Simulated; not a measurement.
Reactions of `[O]=[Mo](=[O])([F])[Cl]`.

Calculated with an electronic-structure code (gas phase, PBE0-D4/def2-TZVP geometries, no zero-point term in ΔE). CBS: MP2 limit from def2 TZ/QZ plus the TZ coupled-cluster correction, frozen cores. This one scheme is used for every species. Functionals use def2-TZVPP. def2 core potentials past Kr. For Mo outer-core shells are correlated without core-valence functions, which leaves a few kJ/mol of doubt a bond. One conformer a species, not always the lowest.

```json
{"reaction": "`[O]=[Mo](=[O])([F])[Cl]` + HCl → `[O]=[Mo](=[O])([Cl])[Cl]` + H–F", "B2PLYP (eV)": "-0.09", "CCSD(T)/CBS(def2) (eV)": "-0.17"}
{"reaction": "`[O]=[Mo](=[O])([F])[Cl]` + NH₃ → `[NH2][Mo](=[O])(=[O])[F]` + HCl", "B2PLYP (eV)": "0.56", "CCSD(T)/CBS(def2) (eV)": "0.52"}
{"reaction": "`[O]=[Mo](=[O])([F])[Cl]` + CH₄ → `[CH3][Mo](=[O])(=[O])[F]` + HCl", "B2PLYP (eV)": "1.49", "CCSD(T)/CBS(def2) (eV)": "1.35"}
{"reaction": "`[O]=[Mo](=[O])([F])[Cl]` + H₂O → `[O]=[Mo](=[O])([OH])[Cl]` + H–F", "B2PLYP (eV)": "0.24", "CCSD(T)/CBS(def2) (eV)": "0.19"}
{"reaction": "`[O]=[Mo](=[O])([F])[Cl]` + CH₃OH → `C[O][Mo](=[O])(=[O])[F]` + HCl", "B2PLYP (eV)": "0.15", "CCSD(T)/CBS(def2) (eV)": "0.15"}
{"reaction": "`[O]=[Mo](=[O])([F])[Cl]` + H₂O → `[O]=[Mo](=[O])([OH])[F]` + HCl", "B2PLYP (eV)": "0.31", "CCSD(T)/CBS(def2) (eV)": "0.34"}
{"reaction": "`[O]=[Mo](=[O])([F])[Cl]` + CH₄ → `[CH3][Mo](=[O])(=[O])[Cl]` + H–F", "B2PLYP (eV)": "1.42", "CCSD(T)/CBS(def2) (eV)": "1.19"}
{"reaction": "`[O]=[Mo](=[O])([F])[Cl]` + `CNC` → `C[N](C)[Mo](=[O])(=[O])[F]` + HCl", "B2PLYP (eV)": "0.31", "CCSD(T)/CBS(def2) (eV)": "0.20"}
{"reaction": "`[O]=[Mo](=[O])([F])[Cl]` + H–F → `[O]=[Mo](=[O])([F])[F]` + HCl", "B2PLYP (eV)": "0.07", "CCSD(T)/CBS(def2) (eV)": "0.15"}
```

Largest T1 diagnostic: 0.025, for `[O]=[Mo](=[O])([OH])[F]`.

Wall times of runs on species here (2 to 13 atoms): PBE0-D4/def2-TZVPP single point (17 runs), 0.15 to 16 s each on 2 to 4 threads, plus one NVIDIA H100 GPU for one of the runs; PBE0-D4/def2-TZVP vibrational analysis (16 runs), 0.8 s to 2.7 min each on 2 to 4 threads, plus one NVIDIA H100 GPU for one of the runs. They ran on various AMD EPYC, Arm Neoverse and Intel Xeon processors (where recorded). Some hosts and some GPUs were shared with other jobs. The program was a development build.
